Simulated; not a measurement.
Results at the PBE0-D4/def2-TZVP geometry: size of the dipole moment (ωB97M-V/def2-TZVPP) 2.17 D; HOMO energy (ωB97M-V/def2-TZVPP) -9.86 eV; LUMO energy (PBE/def2-TZVPP) -2.48 eV.

Each molecule was computed in one conformer, which needn't be the lowest.

Q: Which molecule gave them?
A. `C[N]=[W]([OH])([F])([O]C)[O]C`
B. `[O]=[W]([OH])([Cl])([Cl])[Cl]`
C. `C[O][W](=[O])([F])=[S]`
D. `C[N]=[W]([F])([F])=[N]C`

A: A. The others give `[O]=[W]([OH])([Cl])([Cl])[Cl]`: 2.74, -10.99, -4.77; `C[N]=[W]([F])([F])=[N]C`: 2.85, -9.48, -1.89; `C[O][W](=[O])([F])=[S]`: 3.87, -9.91, -3.08.

Wall-clock times of runs on species here: PBE0-D4/def2-TZVP vibrational analysis (3 runs), 2.9 to 3.5 min each. They ran on 2 to 4 threads of AMD EPYC 7R13 or Arm Neoverse V1, plus one NVIDIA H100 GPU for one of the runs. Shared hosts and GPUs; development build.
